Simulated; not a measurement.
PBE exchange is replaced step by step with exact exchange (0 % is PBE, 25 % PBE0; no dispersion term), basis def2-SVP. System: Co(NCS)2(py)2 (C12H10CoN4S2). Total charge 0; quartet. Geometry: PBE-D4/def2-SVP, each spin state at its own.

Left out: 35, 50 %, where a state is spin-contaminated, unstable or flagged.

Geometry of the quartet:

```xyz
29

Co   -0.760    0.467    0.995
N    -0.035    0.121    2.695
C     0.352   -0.075    3.820
S     0.897   -0.353    5.307
N    -2.320    1.320    0.385
C    -3.339    1.876    0.059
S    -4.688    2.612   -0.410
N    -0.870   -1.369    0.151
C    -0.164   -2.404    0.663
C    -0.236   -3.692    0.125
C    -1.067   -3.922   -0.982
C    -1.804   -2.848   -1.505
C    -1.680   -1.588   -0.910
H     0.458   -2.171    1.542
H     0.353   -4.503    0.577
H    -1.146   -4.926   -1.426
H    -2.477   -2.979   -2.364
H    -2.247   -0.715   -1.269
N     0.722    1.465    0.047
C     0.452    2.236   -1.032
C     1.445    2.962   -1.697
C     2.767    2.891   -1.231
C     3.042    2.098   -0.106
C     1.994    1.402    0.505
H    -0.604    2.268   -1.344
H     1.177    3.577   -2.568
H     3.569    3.452   -1.732
H     4.059    2.018    0.304
H     2.150    0.779    1.401
```

At PBE with 10 % exact exchange/def2-SVP, PBE with 15 % exact exchange/def2-SVP the charge 0 doublet is spin-contaminated (final ⟨S²⟩ up to 0.99, 0.75 for a pure state).

HOMO and LUMO are taken over both spins.

| exact exchange (%) | HOMO (eV) | LUMO (eV) | gap (eV) | ⟨S²⟩ | doublet − quartet (kJ/mol) |
| --- | --- | --- | --- | --- | --- |
| 5 | -4.60 | -3.31 | 1.29 | 3.769 | 56.3 |
| 10 | -4.90 | -2.95 | 1.96 | 3.766 | 69.0 |
| 15 | -5.18 | -2.55 | 2.63 | 3.764 | 81.2 |

Timing: 6 timed runs behind this (inputs of 29 atoms) needed 13 to 19 s of wall time each (median 14 s), on one NVIDIA H100 GPU, with 2 threads of AMD EPYC 7R13. Launch command: `dft run in.yaml --threads 2 --pin off --events-out ev --progress --plain --max-ram 32768MiB --backend cuda --devices 0, --max-vram 18GiB`. The hosts and some GPUs were shared with other jobs. The program was a development build.
